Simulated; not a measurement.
The numbers below are computed, except where a source is named.
Species: Ra42+. Configuration: [Kr] 4d10 (the NIST ground configuration).

Level of theory: non-relativistic Kohn-Sham, PBE, spin-polarised, spherical densities, point nucleus; relativity is left out, which matters for an element this heavy (a radial shooting solver on a logarithmic mesh with Libxc functionals).

Energy parts (Ry):
part                       energy
total                 -44033.4817
kinetic                44028.0084
electron-nucleus      -97951.5934
Hartree                10550.3332
exchange-correlation    -660.2299

Orbitals (lengths in bohr, moments of r in powers of bohr):
| orbital | occ. | eigenvalue (Ry) | <1/r> |
|---|---|---|---|
| 1s | 2 | -6862.841 | 87.44 |
| 2s | 2 | -1288.536 | 20.69 |
| 2p | 6 | -1248.902 | 20.73 |
| 3s | 2 | -416.8317 | 8.192 |
| 3p | 6 | -398.1199 | 8.148 |
| 3d | 10 | -363.3863 | 8.070 |
| 4s | 2 | -184.7523 | 3.995 |
| 4p | 6 | -176.2225 | 3.939 |
| 4d | 10 | -160.7930 | 3.832 |

The highest occupied level is 4d at -2187.7 eV. For comparison, the ionisation energy in NIST's Atomic Spectra Database is 2208 eV (theoretical). In exact Kohn-Sham theory the highest level is minus the ionisation energy, but local and semilocal functionals leave it too shallow, through self-interaction and a potential that decays too fast; potentials with the right tail come closer. The density falls to 0.001 e/bohr^3 at r = 0.98 bohr.

The calculation behind this took 0.14 s of wall time on one thread (processor not recorded).
